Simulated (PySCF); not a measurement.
IIn, charge +1, doublet, geometry from GFN2-xTB (such geometries of metal compounds can be far from the true shape) (a state made from the parent by changing its charge; the spin is typed, not shown lowest) (core potentials on I, In); PySCF with M062X/def2-SVPD, IEF-PCM(methanol).

The PySCF input:
```python
from pyscf import gto, scf, dft, solvent

mol = gto.Mole()
mol.atom = '''
    In   -0.00000000   -0.00000000   -1.69320015
    I     0.00000000    0.00000000    1.56541146
'''
mol.basis = 'def2-svpd'
mol.ecp = {'I': 'def2-svpd', 'In': 'def2-svpd'}
mol.charge = 1
mol.spin = 1
mol.verbose = 4
mol.build()

mf = dft.UKS(mol)
mf.xc = 'm062x'
mf = mf.PCM()
mf.with_solvent.method = 'IEF-PCM'
mf.with_solvent.eps = 32.613
mf.with_solvent.lebedev_order = 11
mf.kernel()
```

Q: Write the output that PySCF gives for this input, abridged.

A: 
```
PySCF version 2.14.0

[INPUT] verbose = 4
[INPUT] num. atoms = 2
[INPUT] num. electrons = 45
[INPUT] charge = 1
[INPUT] spin (= nelec alpha-beta = 2S) = 1
[INPUT] symmetry False subgroup None
[INPUT] Mole.unit = angstrom
[INPUT] Symbol           X                Y                Z      unit          X                Y                Z       unit  Magmom
[INPUT]  1 In     0.000000000000   0.000000000000  -1.693200150000 AA    0.000000000000   0.000000000000  -3.199684557572 Bohr   0.0
[INPUT]  2 I      0.000000000000   0.000000000000   1.565411460000 AA    0.000000000000   0.000000000000   2.958198931656 Bohr   0.0

nuclear repulsion = 85.256565980565
number of shells = 25
number of NR pGTOs = 137
number of NR cGTOs = 67
basis = def2-svpd
ecp = {'I': 'def2-svpd', 'In': 'def2-svpd'}

******** <class 'pyscf.solvent._attach_solvent.PCMUKS'> ********
method = PCMUKS
initial guess = minao
damping factor = 0
level_shift factor = 0
DIIS = <class 'pyscf.scf.diis.CDIIS'>
diis_start_cycle = 1
diis_space = 8
diis_damp = 0
SCF conv_tol = 1e-09
SCF conv_tol_grad = None
SCF max_cycles = 50
direct_scf = True
direct_scf_tol = 1e-13
number electrons alpha = 23  beta = 22
XC library pyscf.dft.libxc version 7.1.2
    S. Lehtola, C. Steigemann, M. J. T. Oliveira, and M. A. L. Marques,  SoftwareX 7, 1–5 (2018)
XC functionals = m062x
    Y. Zhao and D. G. Truhlar,  Theor. Chem. Acc. 120, 215 (2008)
    Y. Zhao and D. G. Truhlar,  Theor. Chem. Acc. 120, 215 (2008)
radial grids:
    Treutler-Ahlrichs [JCP 102, 346 (1995); DOI:10.1063/1.469408] (M4) radial grids

becke partition: Becke, JCP 88, 2547 (1988); DOI:10.1063/1.454033
pruning grids: <function nwchem_prune>
grids dens level: 3
symmetrized grids: False
atomic radii adjust function: <function treutler_atomic_radii_adjust>
small_rho_cutoff = 0
******** <class 'pyscf.solvent.pcm.PCM'> (In testing) ********

WARN: PCM is an experimental feature. It is still in testing.
Features and APIs may be changed in the future.

lebedev_order = 11 (50 grids per sphere)
eps = 32.613
frozen = False
Set gradient conv threshold to 3.16228e-05
tot grids = 43832
PCM E_diel = -0.827957095682304
Solvent Energy = -0.827957095682304
init E= -435.545441388896

PCM E_diel = -0.238551573166221
Solvent Energy = -0.238551573166221
cycle= 1 E= -485.982407948234  delta_E= -50.4  |g|= 2.05  |ddm|= 10.4

PCM E_diel = -0.884570090800442
Solvent Energy = -0.884570090800442
cycle= 2 E= -485.034982905173  delta_E= 0.947  |g|= 1.66  |ddm|= 5.39
PCM E_diel = -0.233833720891265
Solvent Energy = -0.233833720891265
cycle= 3 E= -487.218894703404  delta_E= -2.18  |g|= 0.635  |ddm|= 3.28
PCM E_diel = -0.137905940966178
Solvent Energy = -0.137905940966178
cycle= 4 E= -487.534368162606  delta_E= -0.315  |g|= 0.0976  |ddm|= 1.33
PCM E_diel = -0.120864970219064
Solvent Energy = -0.120864970219064
cycle= 5 E= -487.55002321041  delta_E= -0.0157  |g|= 0.0591  |ddm|= 0.389
PCM E_diel = -0.117946803400106
Solvent Energy = -0.117946803400106
cycle= 6 E= -487.555648557108  delta_E= -0.00563  |g|= 0.0316  |ddm|= 0.159
PCM E_diel = -0.115602038036851
Solvent Energy = -0.115602038036851
cycle= 7 E= -487.55869214709  delta_E= -0.00304  |g|= 0.00828  |ddm|= 0.19
PCM E_diel = -0.114425367338136
Solvent Energy = -0.114425367338136
cycle= 8 E= -487.559027965129  delta_E= -0.000336  |g|= 0.00325  |ddm|= 0.0635
PCM E_diel = -0.114125419505613
Solvent Energy = -0.114125419505613
cycle= 9 E= -487.559075644443  delta_E= -4.77e-05  |g|= 0.00169  |ddm|= 0.02
PCM E_diel = -0.113925987329289
Solvent Energy = -0.113925987329289
cycle= 10 E= -487.55908746821  delta_E= -1.18e-05  |g|= 0.000422  |ddm|= 0.0141
PCM E_diel = -0.113919996204976
Solvent Energy = -0.113919996204976
cycle= 11 E= -487.559087956959  delta_E= -4.89e-07  |g|= 7.98e-05  |ddm|= 0.00229
PCM E_diel = -0.113913809614212
Solvent Energy = -0.113913809614212
cycle= 12 E= -487.559087978021  delta_E= -2.11e-08  |g|= 1.3e-05  |ddm|= 0.000572
PCM E_diel = -0.113913566903354
Solvent Energy = -0.113913566903354
cycle= 13 E= -487.559087978409  delta_E= -3.88e-10  |g|= 2.88e-06  |ddm|= 7.79e-05
PCM E_diel = -0.113913652065865
Solvent Energy = -0.113913652065865
Extra cycle  E= -487.559087978424  delta_E= -1.48e-11  |g|= 1.2e-06  |ddm|= 1.06e-05
converged SCF energy = -487.559087978424  <S^2> = 0.75804759  2S+1 = 2.0080315
```
